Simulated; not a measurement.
Reaction (hydrogenolysis of the In–N bond): `C[CH2][In]([NH2])[NH2]` + H₂ → `C[CH2][InH][NH2]` + NH₃

Calculated with an electronic-structure code (gas phase, PBE0-D4/def2-TZVP geometries, no zero-point term in ΔE). CCSD(T)/CBS adds triple-zeta CCSD(T) − MP2 to the extrapolated MP2 energy (def2 sets, frozen cores). This one scheme is used for every species. Functionals use def2-TZVPP. Elements past krypton have def2 core potentials. For In outer-core shells are correlated without core-valence functions, which leaves a few kJ/mol of doubt a bond. Each species was taken in one conformer, which may not be the lowest.

`C[CH2][In]([NH2])[NH2]`:

```xyz
14

C    -0.510   -1.025    1.906
C    -1.199   -0.342    0.731
In    0.160    0.414   -0.757
N    -0.321    1.600   -2.329
N     2.143   -0.010   -0.693
H     0.095   -1.876    1.585
H    -1.237   -1.402    2.634
H     0.155   -0.342    2.441
H    -1.881   -1.031    0.225
H    -1.811    0.498    1.069
H    -1.268    1.592   -2.677
H     0.317    1.640   -3.110
H     2.790    0.570   -1.206
H     2.565   -0.286    0.181
```

H₂:

```xyz
2

H    -0.245    0.271    0.076
H     0.245   -0.271   -0.076
```

`C[CH2][InH][NH2]`:

```xyz
12

C    -1.603   -0.130    0.081
C    -0.709    1.086   -0.115
In    1.394    0.609   -0.143
N     1.751   -1.359    0.116
H    -1.395   -0.640    1.025
H    -1.468   -0.866   -0.716
H    -2.664    0.144    0.090
H    -0.945    1.600   -1.052
H    -0.870    1.823    0.677
H     2.808    1.563   -0.341
H     2.666   -1.778    0.133
H     1.034   -2.053    0.247
```

NH₃:

Cartesian coordinates in Å:
```
N 0.259 -0.052 0.097
H 0.281 0.451 -0.782
H -0.261 -0.906 -0.062
H -0.280 0.507 0.747
```

CCSD(T)/CBS gives -8.2 kJ/mol.

Problem. Another level gave -13.9 kJ/mol. Which?
A. revPBE-D4/def2-TZVPP
B. LDA (SPW92)/def2-TZVPP
C. HF/def2-TZVPP
D. MP2/def2-TZVPP

Solution. A. revPBE-D4 -13.9, LDA (SPW92) -23.4, MP2/def2-TZVPP -5.3, HF/def2-TZVPP -33.4 kJ/mol.

Largest T1 diagnostic among the species: 0.014.

Leaving LDA and LC-ωPBE aside and taking each functional with its dispersion term where it has one, the values, not all of them listed here, spread over 18.9 kJ/mol, from B97M-V to BLYP-D4. LDA lies −3.8 kJ/mol from PBE without D4. The D4 term adds +4.9 kJ/mol with B3LYP and +2.9 kJ/mol with PBE0; it sums over pairs of atoms, weighted by their polarisabilities, and B3LYP, whose exchange is more repulsive, gets the larger term.

CCSD(T)/CBS has its own doubt, a few kJ/mol and more with outer-core shells, so smaller differences from it don't rank the levels.

B3LYP here is the variant with VWN-RPA as its local correlation; programs differ in this.

Wall-clock times of runs on species here (2 to 14 atoms): BLYP-D4/def2-TZVPP single point (4 runs), 0.1 to 3.1 s each; PBE0-D4/def2-TZVPP single point (4 runs), 0.05 to 4.4 s each; PBE-D4/def2-TZVPP single point (4 runs), 0.1 to 3.6 s each; B97M-V/def2-TZVPP single point (4 runs), 0.15 to 13 s each; PBE0-D4/def2-TZVP relaxation (4 runs), 0.15 to 89 s each; PBE0-D4/def2-TZVP vibrational analysis (4 runs), 0.15 s to 5 min each. They ran on 2 to 4 threads of various AMD EPYC, Arm Neoverse and Intel Xeon processors (where recorded). Some hosts were shared, so the times are rough. The program was a development build.
